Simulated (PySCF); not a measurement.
H2BrIn (SMILES [Br][InH2]), singlet, geometry from GFN2-xTB (such geometries of metal compounds can be far from the true shape) (core potentials on In); PySCF with PBE0/def2-SVP.

Starting point, a job that works:

Here is a job for PySCF.
```python
from pyscf import gto, scf, dft

mol = gto.Mole()
mol.atom = '''
    In   -0.512845   -0.819044    0.160591
    H     0.036822   -1.926588    1.341689
    H    -1.933513   -1.102543   -0.747764
    Br    0.772174    1.233209   -0.241797
'''
mol.basis = 'def2-svp'
mol.ecp = {'In': 'def2-svp'}
mol.charge = 0
mol.spin = 0
mol.verbose = 4
mol.build()

mf = dft.RKS(mol)
mf.xc = 'pbe0'
mf.kernel()
```

It converges to -2764.89981 Eh.

Edit:
```diff
 mf = dft.RKS(mol)
-mf.xc = 'pbe0'
+mf.xc = '0.25*HF + 0.75*PBE + PBE'
 mf.kernel()
```

What does the program do after this edit?

The text has no comma between exchange and correlation. The run ends without an error, but with the wrong result: -2874.00100 Eh against -2764.89981 Eh for the correct input (-109.10 Eh). Signs: functional in use 0.25*HF + 0.75*PBE + PBE in place of pbe0.

Edit:
```diff
 mf = dft.RKS(mol)
-mf.xc = 'pbe0'
+mf.xc = '0.25*HF + PBE, PBE'
 mf.kernel()
```

Predict the outcome of the edited job.

The exchange weights add up to more than one. The run ends without an error, but with the wrong result: -2791.41720 Eh against -2764.89981 Eh for the correct input (-26.52 Eh). Signs: functional in use 0.25*HF + PBE, PBE in place of pbe0.
